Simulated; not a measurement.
PBE against CCSD(T) for [GeH]+. Each level is taken at its own relaxed geometries (where no basis is named, def2-TZVP; correlated levels with the program's default frozen cores; DFT functionals carry a dispersion term only where D3 is named; B3LYP without a tag has the VWN-RPA local term).

The structure compared is the lowest at CCSD(T) among those that both levels reach and that pass the checks made (modes over 15 cm⁻¹, clear bonding, no singlet with degenerate open orbitals and, where defined, T1 under 0.022 for singlets or 0.03 for open shells and <S²> within 0.1 of the pure value). Its geometry at PBE:

```xyz
2

Ge     0.0746    -0.0519    -0.7976
H     -0.0746     0.0519     0.7976
```
Charge +1, spin multiplicity 1.

| quantity | B3LYP/6-31G* | HF/6-31G* | HF/STO-3G | PBE | r2SCAN | B3LYP (VWN5) | PBE0 | CCSD(T) |
|---|---|---|---|---|---|---|---|---|
| mean Ge–H bond of the singlet (Å) | 1.606 | 1.578 | 1.490 | 1.606 | 1.585 | 1.593 | 1.589 | … |
| highest mode of the singlet (cm⁻¹) | 1971 | 2146 | 2334 | 1936 | 2016 | 1989 | 2018 | … |

Estimate the withheld CCSD(T) values from the levels shown.


- mean Ge–H bond of the singlet (Å), CCSD(T): 1.579
- highest mode of the singlet (cm⁻¹), CCSD(T): 2042

PBE − CCSD(T): mean Ge–H bond of the singlet (Å) +0.026; highest mode of the singlet (cm⁻¹) -106.

Singlets are unrestricted at B3LYP/6-31G*, HF/6-31G*, HF/STO-3G, PBE, r2SCAN, B3LYP (VWN5), PBE0, CCSD(T). CCSD(T) started from a stationary point reached with PBE0/def2-TZVP. Multiplicity 3 is left out (unconverged or unlike at the two levels, or too high above the lowest end found). 

CCSD(T) is a level with limits of its own, so these are differences from it and not errors. Atoms up to krypton are treated without relativity. Differences are taken before rounding.
Bonds are judged by distance (1.2 times the sum of covalent radii, 1.32 for bridging hydrogen, 1.5 where pieces are held stiffly; atoms across a flat four-ring of two O, N, S or halogen bridges, and doubly bridged s-block atoms, are not joined).
